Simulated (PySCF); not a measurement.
**`FC(F)(F)c1ccco1`, C5H3F3O**

Molfile (atoms numbered from 1):
```
C5H3F3O
     RDKit          3D

 12 12  0  0  0  0  0  0  0  0999 V2000
    2.1094    1.0791    1.2713 F   0  0  0  0  0  0  0  0  0  0  0  0
    1.8456    0.2834    0.2316 C   0  0  0  0  0  0  0  0  0  0  0  0
    2.4335   -0.8922    0.4530 F   0  0  0  0  0  0  0  0  0  0  0  0
    2.4167    0.8394   -0.8388 F   0  0  0  0  0  0  0  0  0  0  0  0
    0.3826    0.0811    0.0394 C   0  0  0  0  0  0  0  0  0  0  0  0
   -0.3979   -1.0343    0.1002 C   0  0  0  0  0  0  0  0  0  0  0  0
   -1.7263   -0.5842   -0.1702 C   0  0  0  0  0  0  0  0  0  0  0  0
   -1.6320    0.7616   -0.3697 C   0  0  0  0  0  0  0  0  0  0  0  0
   -0.3556    1.1698   -0.2435 O   0  0  0  0  0  0  0  0  0  0  0  0
   -0.0617   -2.0463    0.3111 H   0  0  0  0  0  0  0  0  0  0  0  0
   -2.6320   -1.1847   -0.2111 H   0  0  0  0  0  0  0  0  0  0  0  0
   -2.3600    1.5341   -0.6029 H   0  0  0  0  0  0  0  0  0  0  0  0
  1  2  1  0
  2  3  1  0
  2  4  1  0
  2  5  1  0
  5  6  2  0
  6  7  1  0
  7  8  2  0
  8  9  1  0
  9  5  1  0
  6 10  1  0
  7 11  1  0
  8 12  1  0
M  END
```

Method: quadratic response CAM-B3LYP/aug-cc-pVDZ first hyperpolarisability, Taylor convention, gas phase in PySCF 2.14.0. Geometry: PBE0-D3(BJ)/def2-SVP.

**Question.** Give the tensor of the static β(0;0,0) in the axes of these coordinates.

**Answer.** In au, Taylor convention; rows are the first index (the induced dipole):
```
      xx     yy     zz     xy     xz     yz
x  +17.6  +54.5  +54.3   -9.4  -12.8   -4.9
y   -9.4  +33.4  +24.8  +54.5   -4.9  +10.7
z  -12.8  +10.7  +13.5   -4.9  +54.3  +24.8
```
Norm of βᵢ = ⅓ Σⱼ (βᵢⱼⱼ + βⱼᵢⱼ + βⱼⱼᵢ): 136.0 au, hyper-Rayleigh value 59.6 au.

The PySCF run behind this (12 atoms in its input) took 38 s of wall time on one thread of Arm Neoverse V2, with a peak memory of 0.91 GiB. The host was shared with other jobs, which can slow a run.
